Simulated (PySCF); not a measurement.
The aim was a calculation of C3H3 (SMILES [CH]=C=C), doublet (typed; the unrestricted solution is spin-contaminated), at a GFN2-xTB geometry with MP2/6-31G (PySCF).

Here is a job for PySCF.
```python
from pyscf import gto, scf, mp

mol = gto.Mole()
mol.atom = '''
    C     0.00140388   -0.01899720    0.10918779
    C     0.01684836   -0.22799011    1.31038999
    C    -0.01571971    0.21271738   -1.22260886
    H     0.03012627   -0.40766541    2.34308704
    H     0.89984787    0.24626573   -1.78481618
    H    -0.94516933    0.36701923   -1.74008438
'''
mol.basis = '6-31g'
mol.spin = 1
mol.verbose = 5
mol.build()

mf = scf.UHF(mol)
mf.max_cycle = 2
mf.kernel()

pt = mp.MP2(mf)
pt.kernel()
print('E(MP2) = %.10f' % pt.e_tot)
mf.analyze()
```

The last lines of what the program printed:

```
spin density of  5 H =     -0.01235
 ** Mulliken pop alpha/beta on meta-lowdin orthogonal AOs **
 ** Mulliken pop       alpha | beta **
pop of  0 C 1s        0.99999 | 0.99999
pop of  0 C 2s        0.46021 | 0.46854
pop of  0 C 3s        0.00581 | 0.00573
pop of  0 C 2px       0.47943 | 0.48795
pop of  0 C 2py       0.44674 | 0.55642
pop of  0 C 2pz       0.53897 | 0.55012
pop of  0 C 3px       0.00144 | 0.00141
pop of  0 C 3py       0.00028 | 0.00030
pop of  0 C 3pz       0.00483 | 0.00513
pop of  1 C 1s        0.99999 | 0.99999
pop of  1 C 2s        0.51445 | 0.49917
pop of  1 C 3s        0.00411 | 0.00469
pop of  1 C 2px       0.52793 | 0.51746
pop of  1 C 2py       0.69319 | 0.27085
pop of  1 C 2pz       0.57607 | 0.56032
pop of  1 C 3px       0.00040 | 0.00039
pop of  1 C 3py       0.00337 | 0.00013
pop of  1 C 3pz       0.00385 | 0.00393
pop of  2 C 1s        0.99999 | 0.99999
pop of  2 C 2s        0.52689 | 0.50378
pop of  2 C 3s        0.00246 | 0.00361
pop of  2 C 2px       0.57334 | 0.56348
pop of  2 C 2py       0.83742 | 0.19388
pop of  2 C 2pz       0.53891 | 0.51440
pop of  2 C 3px       0.00181 | 0.00196
pop of  2 C 3py       0.00715 | 0.00020
pop of  2 C 3pz       0.00466 | 0.00450
pop of  3 H 1s        0.39866 | 0.40920
pop of  3 H 2s        0.00640 | 0.00653
pop of  4 H 1s        0.41580 | 0.42813
pop of  4 H 2s        0.00482 | 0.00485
pop of  5 H 1s        0.41580 | 0.42813
pop of  5 H 2s        0.00482 | 0.00485
In total            11.00000 | 10.00000
 ** Mulliken atomic charges   ( Nelec_alpha | Nelec_beta ) **
charge of  0C =     -0.01330  (     2.93771      3.07559 )
charge of  1C =     -0.18027  (     3.32335      2.85692 )
charge of  2C =     -0.27844  (     3.49264      2.78580 )
charge of  3H =      0.17921  (     0.40506      0.41573 )
charge of  4H =      0.14640  (     0.42062      0.43298 )
charge of  5H =      0.14640  (     0.42062      0.43298 )
Dipole moment(X, Y, Z, Debye):  0.00192, -0.02604,  0.14968
```

**Question.** What went wrong, and how is it mended?

**Answer.** The correlated step ran on an unconverged SCF. With `mf.max_cycle = 2` the SCF stops after two cycles, and `SCF not converged.` is printed earlier in the log. Mend: converge the SCF first.
```diff
 mf = scf.UHF(mol)
-mf.max_cycle = 2
 mf.kernel()
```
In the mended run the SCF converges in 16 cycles, and the MP2 total energy is -115.44001 Eh.
